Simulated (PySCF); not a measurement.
PySCF 2.14 output of an unrestricted revPBE calculation on a single atom or ion in x2c-QZVPPall, with scalar relativity by spin-free X2C-1e:

```
SCF conv_tol = 1e-09
number electrons alpha = 43  beta = 41
    Y. Zhang and W. Yang.,  Phys. Rev. Lett. 80, 890 (1998)
    J. P. Perdew, K. Burke, and M. Ernzerhof.,  Phys. Rev. Lett. 77, 3865 (1996)
    J. P. Perdew, K. Burke, and M. Ernzerhof.,  Phys. Rev. Lett. 78, 1396 (1997)
cycle= 1 E= -23561.959592317  delta_E= -0.057  |g|= 0.126  |ddm|= 0.746
cycle= 2 E= -23561.9600673943  delta_E= -0.000475  |g|= 0.097  |ddm|= 0.163
cycle= 3 E= -23561.9603155006  delta_E= -0.000248  |g|= 0.00758  |ddm|= 0.0671
cycle= 4 E= -23561.9603212115  delta_E= -5.71e-06  |g|= 0.00352  |ddm|= 0.0132
cycle= 5 E= -23561.9603226649  delta_E= -1.45e-06  |g|= 0.000221  |ddm|= 0.00479
cycle= 6 E= -23561.9603226727  delta_E= -7.76e-09  |g|= 1.76e-05  |ddm|= 0.000264
cycle= 7 E= -23561.9603226728  delta_E= -1.71e-10  |g|= 2.77e-06  |ddm|= 2.72e-05
converged SCF energy = -23561.9603226728  <S^2> = 2.0041863  2S+1 = 3.0027896
```

The run itself started from symmetry-adapted Hartree-Fock orbitals and held the occupation by maximum overlap, on a logarithmic radial grid, so the iterations belong to that start.

Q: Which element, charge and spin multiplicity is this?

A: Rn²⁺ (radon, charge +2), multiplicity 3; the state was [Xe] 4f14 5d10 6s1 6p5, high-spin 3P determinant (an excited configuration).

Spin-orbit coupling, absent here, splits the open shell strongly.
